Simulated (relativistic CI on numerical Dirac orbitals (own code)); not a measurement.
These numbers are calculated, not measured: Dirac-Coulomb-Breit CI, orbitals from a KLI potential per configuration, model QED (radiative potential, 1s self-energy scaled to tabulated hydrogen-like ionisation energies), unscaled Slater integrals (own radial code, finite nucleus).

The strongest absorption lines from the ground level of an ion, among the configurations computed and to levels below about 2090 eV (vacuum wavelength in nm, gf): 0.98803 (0.00093), 0.99899 (0.0046), 1.3759 (0.79), 1.3783 (1.4), 1.4076 (0.014), 1.4285 (0.58), 1.4831 (0.19), 1.4988 (0.0019).

Task: Which ion is it?
A. Lr80+
B. Lr82+
C. Ts94+
D. Cm73+

Result: A. Lr80+ has 23 electrons and the ground level 3s²3p⁶3d⁵ ²D5/2; the strongest line goes to 3s²3p⁵3d⁶ ²D°5/2. The pattern of lines fixes the number of electrons, and along that sequence the line energies rise steadily with the charge (about as its square where n changes within one kind of shell, about linearly where n is kept but much faster in heavy ions where fine structure, which grows about as Z⁴, sets the gap, and irregularly where shells cross), which fixes Z. Configurations outside the model, such as inner-shell arrays, can give stronger lines. At this charge energies of transitions that change n are usually good to better than 1 %, and those within a shell (Δn = 0) to a few per cent.

LS names give the leading component of a level, which can be under half, so a name can repeat, a term be missing and a line seem to break the LS rules.

The run behind this needed 1.6 s on one thread (processor not recorded).
